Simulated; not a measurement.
Values are calculated unless marked as measured or tabulated.
Neutral seaborgium, configuration [Rn] 5f14 6d4 7s2. Code: a radial shooting solver on a logarithmic mesh with Libxc functionals. Model: scalar-relativistic Kohn-Sham, r2SCAN, spin-unpolarised, spherical densities, finite nucleus; meta-GGA in the generalised Kohn-Sham scheme; Fermi nuclear charge, rms radius 5.97 fm (estimated from 0.836 A^(1/3) + 0.57 fm).

Unscreened Slater integrals over Kohn-Sham orbitals (hartree).

\begin{tabular}{lr}
integral & value \\ \hline
F0(6d,6d) & 0.38926 \\
F2(6d,6d) & 0.19712 \\
F4(6d,6d) & 0.12829 \\
F0(6d,7s) & 0.33172 \\
G2(6d,7s) & 0.12913 \\
F0(6d,5f) & 0.50534 \\
F2(6d,5f) & 0.13602 \\
F4(6d,5f) & 0.065972 \\
G1(6d,5f) & 0.053975 \\
G3(6d,5f) & 0.044434 \\
G5(6d,5f) & 0.034645 \\
F0(6d,6p) & 0.47314 \\
F2(6d,6p) & 0.21186 \\
G1(6d,6p) & 0.22654 \\
G3(6d,6p) & 0.14075 \\
F0(7s,7s) & 0.30108 \\
F0(7s,5f) & 0.38702 \\
G3(7s,5f) & 0.015832 \\
F0(7s,6p) & 0.37148 \\
G1(7s,6p) & 0.038275 \\
F0(5f,5f) & 1.0525 \\
F2(5f,5f) & 0.52954 \\
F4(5f,5f) & 0.34961 \\
F6(5f,5f) & 0.25836 \\
F0(5f,6p) & 0.76543 \\
F2(5f,6p) & 0.31493 \\
G2(5f,6p) & 0.17235 \\
G4(5f,6p) & 0.13238 \\
F0(6p,6p) & 0.65605 \\
F2(6p,6p) & 0.35822 \\
\end{tabular}

Derived for the open shells (J is the average intra-shell exchange parameter used in DFT+U). 6d: Racah B = F2/49 - 5 F4/441 = 0.002568 hartree, C = 35 F4/441 = 0.01018 hartree, C/B = 3.96, F4/F2 = 0.651, J = (F2 + F4)/14 = 0.02324 hartree.

The run behind this took 0.16 s (wall time) on one thread of Arm Neoverse V2. The host was shared, so the time is rough.
